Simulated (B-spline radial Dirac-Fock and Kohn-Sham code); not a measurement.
Scattering functions of Pu⁴⁴⁺

System: the Pu⁴⁴⁺ ion, configuration [Kr] 4d10 4f4.

Method: configuration-average Dirac-Fock orbitals. Computed with a radial atomic solver. f₀ is the Fourier transform of the spherical electron density, S the Waller-Hartree incoherent function, and s = sin θ/λ. The electron scattering factor follows from the Mott-Bethe formula f_e = 0.023934 Å⁻¹·(Z − f₀)/s².

```csv
s (Å⁻¹),f₀,S,f_e (Å)
0,50.000,0.000,–
0.08,49.867,0.102,165.045
0.1,49.792,0.159,105.808
0.11,49.748,0.192,87.531
0.13,49.649,0.268,62.811
0.16,49.470,0.404,41.632
0.19,49.255,0.566,29.666
0.22,49.004,0.755,22.251
0.27,48.512,1.125,14.934
0.32,47.929,1.559,10.768
0.37,47.260,2.052,8.171
0.44,46.193,2.830,5.910
0.53,44.622,3.954,4.207
0.62,42.866,5.184,3.184
0.74,40.317,6.923,2.346
0.88,37.175,9.008,1.756
1.04,33.556,11.358,1.338
1.23,29.482,14.007,1.021
1.46,25.176,16.957,0.773
1.73,21.207,20.085,0.582
2.05,17.920,23.395,0.433
2.44,15.357,26.880,0.316
2.89,13.328,30.166,0.231
```

f₀ starts at the number of electrons, 50, and has fallen to half at s ≈ 1.47 Å⁻¹. The sum of ⟨r²⟩ over the electrons is 2.834 bohr². For an ion f_e diverges as s goes to zero, because of the net charge.
